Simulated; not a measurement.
**Nudged elastic band run: ClH5SSn**

Input file:

```yaml
crystal:
  periodic: [false, false, false]
  atoms:
    - { symbol: Sn, position_ang: [0.389733, 0.061825, -0.155515] }
    - { symbol: Cl, position_ang: [0.256936, -0.189858, 2.20056] }
    - { symbol: H, position_ang: [2.056242, 0.010448, -0.49841] }
    - { symbol: H, position_ang: [-0.295069, 1.567745, -0.525046] }
    - { symbol: H, position_ang: [-0.433349, -1.261624, -0.825843] }
    - { symbol: S, position_ang: [-3.440515, 0.105976, 1.021062] }
    - { symbol: H, position_ang: [-3.542394, -1.229858, 0.962341] }
    - { symbol: H, position_ang: [-2.491285, 0.062546, 1.968551] }
basis:
  gaussian: { orbitals: def2-SVP }
hamiltonian:
  xc: { name: BHLYP }
neb:
  order_check: false
  images: 2
  f_tol: 0.05
  max_iterations: 60
  climbing: false
  final_atoms:
    - { symbol: Sn, position_ang: [-0.44458452, -0.05622205, -0.59104601] }
    - { symbol: Cl, position_ang: [-0.42777068, 0.67490058, 3.38807132] }
    - { symbol: H, position_ang: [0.7041518, -0.9757846, 0.25816219] }
    - { symbol: H, position_ang: [-0.10587177, 1.6060772, -0.5761792] }
    - { symbol: H, position_ang: [-0.64802263, -0.64451618, -2.17677877] }
    - { symbol: S, position_ang: [-2.59821128, -0.23758032, 0.56513203] }
    - { symbol: H, position_ang: [-2.5721131, -1.57586862, 0.66464063] }
    - { symbol: H, position_ang: [-1.40727882, 0.33619399, 2.61569782] }
  initial_path:
    images:
      - { positions_ang: [[0.389733, 0.061825, -0.155515], [0.256936, -0.189858, 2.20056], [2.056242, 0.010448, -0.49841], [-0.295069, 1.567745, -0.525046], [-0.433349, -1.261624, -0.825843], [-3.440515, 0.105976, 1.021062], [-3.542394, -1.229858, 0.962341], [-2.491285, 0.062546, 1.968551]] }
      - { positions_ang: [[0.13028685, 0.02778278, -0.04956673], [0.08103185, -0.06961459, 2.57573529], [1.78066956, 0.02161626, -0.54709417], [-0.65029845, 1.47501472, -0.55358284], [-0.68229339, -1.36107175, -0.66770241], [-2.88143658, 0.02539775, 0.91381303], [-3.41334865, -1.0015818, 0.36060391], [-1.8643122, 0.00965663, 2.11549392]] }
      - { positions_ang: [[-0.14781899, -0.01156624, -0.19474374], [-0.14720371, 0.21863827, 2.97157239], [1.32997283, -0.30712794, -0.29490344], [-0.58723271, 1.48779212, -0.57062724], [-0.75385127, -1.15536914, -1.11801434], [-2.60066867, -0.08912103, 0.76183638], [-3.08992168, -1.11691867, 0.26137045], [-1.50297681, 0.10087263, 2.33120952]] }
      - { positions_ang: [[-0.44458452, -0.05622205, -0.59104601], [-0.42777068, 0.67490058, 3.38807132], [0.7041518, -0.9757846, 0.25816219], [-0.10587177, 1.6060772, -0.5761792], [-0.64802263, -0.64451618, -2.17677877], [-2.59821128, -0.23758032, 0.56513203], [-2.5721131, -1.57586862, 0.66464063], [-1.40727882, 0.33619399, 2.61569782]] }
```

Launched with:

```bash
$ dft run input.yaml --threads 2 --pin off --max-ram 3072MiB --backend cpu --events-out ev --progress --plain --runs-dir out
```

Output, in part (warnings, iteration lines, the closing report on the highest movable image, with atoms numbered from 0):

```
NEB end point (image 0): max|allowed force component| = 2.011e-2 eV/Å (the criterion of neb.relax_end_points is 1.000e-2)
NEB end point (image 3): max|allowed force component| = 6.902e-3 eV/Å (the criterion of neb.relax_end_points is 1.000e-2)
NEB iter   1: max|band force component| = 4.874e0 eV/Å  barrier→ = 2.8607 eV  barrier← = 2.5218 eV  Δτ_max = 0.2000 Å  (91 SCF iters)
NEB iter   2: max|band force component| = 1.782e0 eV/Å  barrier→ = 1.5522 eV  barrier← = 1.2132 eV  Δτ_max = 0.2000 Å  (53 SCF iters)
NEB iter   3: max|band force component| = 1.010e0 eV/Å  barrier→ = 0.9267 eV  barrier← = 0.5878 eV  Δτ_max = 0.2000 Å  (51 SCF iters)
NEB iter   4: max|band force component| = 6.521e-1 eV/Å  barrier→ = 0.7191 eV  barrier← = 0.3801 eV  Δτ_max = 0.2000 Å  (52 SCF iters)
NEB iter   5: max|band force component| = 5.449e-1 eV/Å  barrier→ = 0.7043 eV  barrier← = 0.3654 eV  Δτ_max = 0.1969 Å  (52 SCF iters)
NEB iter   6: max|band force component| = 2.744e-1 eV/Å  barrier→ = 0.6568 eV  barrier← = 0.3178 eV  Δτ_max = 0.0707 Å  (51 SCF iters)
NEB iter   7: max|band force component| = 1.396e-1 eV/Å  barrier→ = 0.6541 eV  barrier← = 0.3152 eV  Δτ_max = 0.0594 Å  (50 SCF iters)
NEB iter   8: max|band force component| = 6.288e-2 eV/Å  barrier→ = 0.6553 eV  barrier← = 0.3164 eV  Δτ_max = 0.0906 Å  (50 SCF iters)
NEB iter   9: max|band force component| = 6.218e-2 eV/Å  barrier→ = 0.6588 eV  barrier← = 0.3198 eV  Δτ_max = 0.0313 Å  (50 SCF iters)
NEB iter  10: max|band force component| = 4.419e-2 eV/Å  barrier→ = 0.6595 eV  barrier← = 0.3205 eV  Δτ_max = 0.0000 Å  (98 SCF iters)
Total energy: -29261.29291625 eV, -1075.3326806556 hartree
Atom 0 at    -0.407742     0.046291    -0.444533 Å, force    -0.190840    -0.019871    -0.169353 eV/Å
Atom 1 at    -0.225837     0.056752     3.007241 Å, force    -0.159666     0.044907     0.358613 eV/Å
Atom 2 at     1.088760    -0.365776     0.260350 Å, force    -0.286755    -0.034433     0.173800 eV/Å
Atom 3 at    -0.372455     1.672722    -0.925057 Å, force    -0.004388     0.014175    -0.120174 eV/Å
Atom 4 at    -0.736108    -1.104731    -1.644235 Å, force     0.027239     0.010077    -0.281076 eV/Å
Atom 5 at    -2.632640     0.038077     0.700232 Å, force     0.160841    -0.019560    -0.147884 eV/Å
Atom 6 at    -2.794027    -1.293107     0.746773 Å, force     0.048977    -0.022489    -0.054124 eV/Å
Atom 7 at    -1.419652     0.076972     2.446929 Å, force     0.404592     0.027194     0.240196 eV/Å
Dipole moment:     0.044352    -0.186617    -0.387475 e Å
```

It converged. No image climbed, so the highest image needn't sit at the top of the path. A band with more images between the same ends climbed to 1.45 eV, so this one has probably stepped over the top. So few images can step over the top or miss a turn of the path. The orbitals stay closed-shell, which can raise the energy where a bond breaks towards radicals; this wasn't checked here.

Final band (atoms are numbered from 1 in the order of the input):

| image | path coordinate (Å) | energy (kJ/mol) | Sn1–Cl2 (Å) | S6–H8 (Å) | Sn1–S6 (Å) |
| --- | --- | --- | --- | --- | --- |
| 0 | 0.00 | 0.0 | 2.37 | 1.34 | 4.01 |
| 1 | 1.44 | 61.8 | 2.51 | 1.37 | 3.08 |
| 2 | 2.88 | 63.6 | 3.46 | 2.13 | 2.50 |
| 3 | 4.33 | 32.7 | 4.05 | 2.44 | 2.45 |

The run took 55 s on 2 threads of Arm Neoverse V1, with other jobs on the host, peak memory 0.19 GiB.
